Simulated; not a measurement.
CH6NNbO3, SMILES `C[N]=[Nb]([OH])([OH])[OH]`. The species carries charge 0 and has multiplicity 1. Nb: def2 effective core potential.

| atom | x (Å) | y (Å) | z (Å) |
| --- | --- | --- | --- |
| C1 | 0.1582 | -1.4982 | -1.3780 |
| N2 | 0.0478 | -0.4565 | -0.4213 |
| Nb3 | -0.0873 | 0.8256 | 0.7589 |
| O4 | -1.2306 | 2.1826 | 0.0495 |
| O5 | -0.8298 | 0.0943 | 2.3606 |
| O6 | 1.6591 | 1.5271 | 1.0898 |
| H7 | -0.4456 | -1.2844 | -2.2674 |
| H8 | -0.1842 | -2.4535 | -0.9639 |
| H9 | 1.1967 | -1.6285 | -1.7030 |
| H10 | -1.6830 | 2.2223 | -0.7925 |
| H11 | -1.1024 | -0.8023 | 2.5529 |
| H12 | 2.5011 | 1.2715 | 0.7144 |

Question: What are the harmonic wavenumbers in cm⁻¹ at PBE0-D4/def2-TZVP (finite differences of forces, unscaled)? (Estimate.)

Answer: The calculation gave: 40, 117, 117, 196, 196, 206, 284, 284, 332, 366, 366, 554, 554, 558, 656, 691, 723, 723, 1108, 1108, 1379, 1439, 1473, 1473, 3007, 3071, 3071, 3938, 3938, 3942.

Question: Is this a minimum?

Answer: Yes, all 30 modes are real.

Question: Give the ideal-gas thermochemistry at 298.15 K and 1 bar (rigid rotor, harmonic oscillator; point group C3v, symmetry number 3).

Answer: Zero-point energy 214.8 kJ/mol; H(298) − E = 243.0 kJ/mol; entropy 396.6 J/(mol·K), of which translation 173.1, rotation 108.4, vibration 115.1; G(298) − E = 124.8 kJ/mol. Modes under 100 cm⁻¹ are hindered rotations or soft bends, so the harmonic entropy is rough.

Question: And at 400, 500, 600, 800 and 1000 K?

Answer: 
```csv
T (K),H − E (kJ/mol),S (J/mol/K),G − E (kJ/mol)
400,259.1,442.8,82.0
500,276.6,481.8,35.7
600,295.5,516.2,-14.2
800,336.1,574.5,-123.5
1000,379.7,623.0,-243.4
```

Question: Rotational constants (cm⁻¹)?

Answer: 0.09273, 0.05642, 0.05642.

Wall-clock times of runs on this molecule (12 atoms): PBE0-D4/def2-TZVP relaxation, 15 s; PBE0-D4/def2-TZVP vibrational analysis, 2.2 min. They ran on 4 threads of Intel Xeon 6975P-C. The hosts were shared, so the times are rough. The program was a development build.
